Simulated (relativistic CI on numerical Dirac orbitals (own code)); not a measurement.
# Calculated levels, Bh⁷⁰⁺

Method of calculation: Dirac-Coulomb-Breit CI, separate exchange-only KLI orbitals for each configuration, model QED, unscaled Slater integrals (own radial code, finite nucleus).

CI space (outside the closed core [Ar] 3d10): 4s2 4p6 4d, 4s2 4p6 4f, 4s2 4p5 4d2, 4s2 4p5 4d 4f, 4s 4p6 4d2, 4s 4p6 4d 4f, 4s2 4p6 5s, 4s2 4p6 5p, 4s2 4p6 5d, 4s2 4p5 4d 5s, 4s2 4p6 5f, 4p6 4d2 4f, 4s2 4p6 5g, 4s 4p6 4f 5s, 4s2 4p5 4d 5p, 4s2 4p5 4d 5d, 4s 4p6 4d 5s, 4p6 4d3, 4p5 4d4, 4p5 4d3 4f, 4p6 4d 4f2, 4p6 4f3, 4p5 4d2 4f2, 4p5 4d 4f3, 4p6 4f2 5s, 4s 4p6 4f2, 4s 4p5 4f3, 4s 4p6 4f 5p, 4s 4p5 4f2 5p, 4p6 4f2 5p. Double excitations out of closed p, d and f shells are left out; levels of such configurations are missing from the list, as are those of other unlisted configurations, and high levels can miss mixing partners. These lack a partner that the ground configuration has and come out too high: 4s2 4p5 4d 5s, 4s2 4p5 4d 5p, 4s2 4p5 4d 5d, 4s2 4p6 5d, 4s2 4p6 5f.

The lowest level is 4s2 4p6 4d 2D_3/2, with 100 % of that term; Hund's rules for 4s2 4p6 4d give 2D with J = 3/2, in agreement.

```csv
No.,Configuration,Term,J,E (10³ cm⁻¹),%,Next component (%),Lifetime (s)
1,4s2 4p6 4d,2D,3/2,0.0,100,,
2,4s2 4p6 4d,2D,5/2,1053.2,100,,8.05e-08
3,4s2 4p5 4d2,4D°,3/2,2258.2,34,27 4F°,9.09e-11
4,4s2 4p5 4d2,4D°,1/2,2291.8,77,21 2P°,1.48e-11
5,4s2 4p5 4d2,4F°,5/2,2311.6,32,24 2D°,2.69e-11
6,4s2 4p5 4d2,2G°,7/2,2322.6,35,28 2F°,1.00e-07
7,4s2 4p5 4d2,2P°,3/2,2448.5,36,18 4P°,7.16e-11
8,4s2 4p5 4d2,4D°,5/2,3267.9,47,21 4P°,5.75e-10
9,4s2 4p5 4d2,4G°,9/2,3307.3,69,20 2G°,6.01e-08
10,4s2 4p5 4d2,4F°,7/2,3323.6,42,31 4D°,3.07e-11
11,4s2 4p5 4d2,4D°,3/2,3354.0,47,34 2D°,1.49e-11
12,4s2 4p5 4d2,4P°,5/2,3358.1,37,34 2F°,2.87e-11
13,4s2 4p5 4d2,2H°,11/2,3369.7,76,24 4G°,4.73e-05
14,4s2 4p5 4d2,2G°,7/2,3378.3,45,30 2F°,7.40e-10
15,4s2 4p5 4d2,2S°,1/2,3410.5,36,29 4P°,5.54e-09
16,4s2 4p5 4d2,2G°,7/2,3446.2,34,33 2F°,8.27e-11
17,4s2 4p5 4d2,4D°,5/2,3450.0,46,40 2D°,3.71e-11
18,4s2 4p5 4d2,4S°,3/2,3471.9,38,28 2D°,5.51e-11
19,4s2 4p5 4d2,2G°,9/2,3479.9,66,20 2H°,1.49e-06
20,4s2 4p5 4d2,2F°,5/2,3522.8,48,39 4s2 4p6 4f 2F°,1.26e-12
21,4s2 4p5 4d2,2D°,3/2,3658.5,47,24 4F°,2.32e-13
22,4s2 4p5 4d2,2P°,1/2,3727.0,74,20 4D°,1.99e-13
23,4s2 4p6 4f,2F°,5/2,3957.4,59,31 4s2 4p5 4d2 2F°,1.45e-13
24,4s2 4p6 4f,2F°,7/2,4071.7,89,5 4s2 4p5 4d2 2F°,3.26e-12
25,4s2 4p5 4d2,4G°,11/2,4354.1,76,24 2H°,4.39e-08
26,4s2 4p5 4d2,2D°,5/2,4397.1,53,19 4P°,3.32e-10
27,4s2 4p5 4d2,4F°,9/2,4421.1,52,41 2G°,3.99e-08
28,4s2 4p5 4d2,2F°,7/2,4459.9,48,41 4D°,2.84e-12
29,4s2 4p5 4d2,2P°,1/2,4478.9,60,26 2S°,8.58e-11
30,4s2 4p5 4d2,2P°,3/2,4613.2,55,23 2D°,1.27e-09
31,4s2 4p5 4d2,2F°,7/2,4636.1,44,27 4D°,3.53e-13
32,4s2 4p5 4d2,2P°,3/2,4750.5,57,17 2D°,2.27e-13
33,4s2 4p5 4d2,2D°,5/2,4778.5,58,15 2F°,1.68e-13
34,4s2 4p5 4d 4f,4G,5/2,5874.1,83,12 2F,8.54e-12
35,4s2 4p5 4d 4f,2I,11/2,5970.8,47,32 4I,2.31e-11
36,4s2 4p5 4d 4f,4G,7/2,5983.0,35,34 4H,4.75e-12
37,4s2 4p5 4d 4f,4F,3/2,6008.5,33,26 2D,7.45e-13
38,4s2 4p5 4d 4f,4D,1/2,6013.8,62,33 2P,7.37e-13
39,4s2 4p5 4d 4f,4H,9/2,6024.3,31,30 2H,2.15e-11
40,4s2 4p5 4d 4f,2D,5/2,6028.0,29,26 4F,8.16e-13
41,4s2 4p5 4d 4f,2F,7/2,6054.6,32,27 2G,8.51e-13
42,4s2 4p5 4d 4f,4F,3/2,6096.2,68,15 2D,3.70e-13
43,4s2 4p5 4d 4f,4F,5/2,6106.1,32,28 4G,3.55e-13
44,4s2 4p5 4d 4f,2H,9/2,6146.5,39,28 4H,3.25e-13
45,4s2 4p5 4d 4f,4G,7/2,6163.5,31,27 2G,3.15e-13
```

Energies count from the lowest computed level; ° marks odd parity; lifetimes are radiative, by E1, M1, E2, M2, E3 decay to levels of this space only.

The mean weight of the leading LS term, summed over parents, in these 45 levels is 52 %, and that of the leading jj configuration (from the same eigenvectors) 97 %, so jj coupling describes them better and the LS labels are nominal.

At this charge energies of transitions that change n are usually good to better than 1 %, and those within a shell (Δn = 0) to a few per cent.

LS names give the leading component of a level, which can be under half, so a name can repeat, a term be missing and a line seem to break the LS rules.

Run time: the calculation behind this took 17 s on one thread of Intel Xeon Platinum 8488C (Sapphire Rapids). The host was shared with other jobs, which can slow a run.
